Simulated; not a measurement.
Born–Oppenheimer molecular dynamics of FH$_{3}$NOSi (7 atoms, charge 0, multiplicity 2). It goes on from the last frame of an earlier run, with new velocities.

Computed with UKS PBE0/def2-SVP.

```yaml
ensemble: NVT, Langevin thermostat
time_step: 0.5 fs
steps_asked: 250
set_temperature: 700 K
friction: 0.001 /fs
temperature_schedule: 62 steps to 700 K, then 188 steps to 2100 K
seed: 994056
```

Frames 2.5 fs apart, positions in Å.

Velocities at 40 fs (Å/ps):

```
N 10.92 -1.88 4.84
Si 5.53 -2.34 0.83
O -16.33 8.17 -5.36
F -1.68 -1.84 -0.06
H 20.32 -6.78 7.36
H 8.14 9.84 9.69
H -4.49 3.63 25.95
```

```xyz
7
Properties=species:S:1:pos:R:3 time_fs=40 energy_less_start_eV=-0.002 T=600
N -0.549 0.667 -1.052
Si -0.091 -0.130 0.424
O 1.499 -0.425 0.253
F -0.921 -1.443 0.262
H -0.173 1.686 -1.126
H -0.712 0.689 1.555
H 2.016 0.031 -0.435
7
Properties=species:S:1:pos:R:3 time_fs=42.5 energy_less_start_eV=0.028 T=531
N -0.521 0.668 -1.041
Si -0.078 -0.133 0.426
O 1.462 -0.406 0.242
F -0.925 -1.452 0.263
H -0.141 1.624 -1.098
H -0.668 0.693 1.573
H 1.998 0.039 -0.374
7
Properties=species:S:1:pos:R:3 time_fs=45 energy_less_start_eV=0.138 T=404
N -0.494 0.673 -1.031
Si -0.070 -0.133 0.427
O 1.435 -0.392 0.235
F -0.931 -1.466 0.266
H -0.117 1.575 -1.070
H -0.578 0.659 1.586
H 2.013 0.080 -0.364
7
Properties=species:S:1:pos:R:3 time_fs=47.5 energy_less_start_eV=0.122 T=410
N -0.471 0.676 -1.024
Si -0.070 -0.130 0.427
O 1.426 -0.381 0.229
F -0.936 -1.480 0.272
H -0.061 1.636 -1.060
H -0.463 0.596 1.610
H 2.025 0.120 -0.362
7
Properties=species:S:1:pos:R:3 time_fs=50 energy_less_start_eV=0.053 T=446
N -0.450 0.684 -1.022
Si -0.080 -0.126 0.427
O 1.437 -0.374 0.223
F -0.943 -1.495 0.278
H -0.027 1.674 -1.049
H -0.360 0.536 1.681
H 2.005 0.128 -0.331
7
Properties=species:S:1:pos:R:3 time_fs=52.5 energy_less_start_eV=-0.107 T=629
N -0.430 0.703 -1.024
Si -0.098 -0.122 0.426
O 1.460 -0.370 0.219
F -0.949 -1.509 0.285
H -0.038 1.635 -1.038
H -0.282 0.478 1.787
H 2.017 0.156 -0.332
7
Properties=species:S:1:pos:R:3 time_fs=55 energy_less_start_eV=-0.061 T=582
N -0.415 0.724 -1.030
Si -0.119 -0.118 0.426
O 1.493 -0.370 0.218
F -0.955 -1.521 0.294
H -0.047 1.639 -1.041
H -0.220 0.408 1.873
H 2.055 0.199 -0.357
7
Properties=species:S:1:pos:R:3 time_fs=57.5 energy_less_start_eV=-0.050 T=562
N -0.406 0.742 -1.040
Si -0.141 -0.119 0.428
O 1.530 -0.371 0.216
F -0.959 -1.530 0.305
H -0.040 1.736 -1.050
H -0.185 0.331 1.896
H 2.052 0.200 -0.360
7
Properties=species:S:1:pos:R:3 time_fs=60 energy_less_start_eV=0.049 T=470
N -0.398 0.766 -1.050
Si -0.158 -0.122 0.431
O 1.564 -0.372 0.215
F -0.961 -1.535 0.315
H -0.063 1.783 -1.054
H -0.185 0.254 1.861
H 2.038 0.195 -0.365
7
Properties=species:S:1:pos:R:3 time_fs=62.5 energy_less_start_eV=0.149 T=391
N -0.390 0.797 -1.059
Si -0.169 -0.128 0.433
O 1.592 -0.375 0.218
F -0.963 -1.537 0.325
H -0.117 1.757 -1.045
H -0.221 0.198 1.815
H 2.039 0.224 -0.416
7
Properties=species:S:1:pos:R:3 time_fs=65 energy_less_start_eV=0.180 T=356
N -0.384 0.822 -1.065
Si -0.172 -0.137 0.432
O 1.613 -0.376 0.221
F -0.963 -1.536 0.332
H -0.164 1.798 -1.020
H -0.297 0.179 1.822
H 2.009 0.231 -0.450
7
Properties=species:S:1:pos:R:3 time_fs=67.5 energy_less_start_eV=0.174 T=397
N -0.380 0.838 -1.067
Si -0.167 -0.146 0.425
O 1.623 -0.375 0.225
F -0.961 -1.534 0.337
H -0.205 1.902 -0.976
H -0.399 0.200 1.879
H 1.941 0.199 -0.457
```

Of the whole run (125 fs, mean temperature of the second half 626 K): The schedule's set-point averaged 1635 K over the second half and the system 626 K, so it lags behind the ramp. A run of 0.12 ps of so small a system gives no equilibrium averages.

The run took 14 min on 2 threads of Arm Neoverse N1, on a shared host, peak memory 0.19 GiB.
